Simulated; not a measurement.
Isolated molecules relaxed with PBE0-D4/def2-TZVP; ΔE leaves out vibrations. CCSD(T)/CBS is the MP2 limit (def2-TZVPP, def2-QZVPP) plus CCSD(T) − MP2 in def2-TZVPP, frozen cores. DFT in def2-TZVPP. One conformer a species, not always the lowest.

Reaction (redistribution): `CN(C)P` + `O[B](F)[AlH][F]` → `[F][AlH][PH2]` + `CN(C)B(O)F`

```
             level  ΔE (kcal/mol)
              BLYP          -44.8
           r2SCAN0          -50.0
CCSD(T)/def2-TZVPP          -47.4
    CCSD/CBS(def2)          -47.5
```

Question: What does CCSD(T)/CBS give? (Estimate.)

Answer: the program gave: -47.3 kcal/mol. The listed levels differ from it by 2.5, -2.7, -0.1, -0.2 kcal/mol.

Largest T1 diagnostic among the species: 0.014.

From BLYP to BHLYP (50 % exact exchange), in def2-TZVPP and without D4, ΔE moves by −3.3 kcal/mol. Leaving LDA and LC-ωPBE aside and taking each functional with its dispersion term where it has one, the values, not all of them listed here, spread over 6.2 kcal/mol, from B97M-V to BLYP-D4. LDA lies −2.7 kcal/mol from PBE without D4.

CCSD(T)/CBS has its own doubt, a few kJ/mol and more with outer-core shells, so smaller differences from it don't rank the levels.

Wall-clock times of runs on species here: PBE0-D4/def2-TZVP vibrational analysis (4 runs), 34 s to 2.1 min each. They ran on 2 to 4 threads of various AMD EPYC, Arm Neoverse and Intel Xeon processors, plus one NVIDIA H100 GPU for one of the runs. Shared hosts and GPUs; development build.
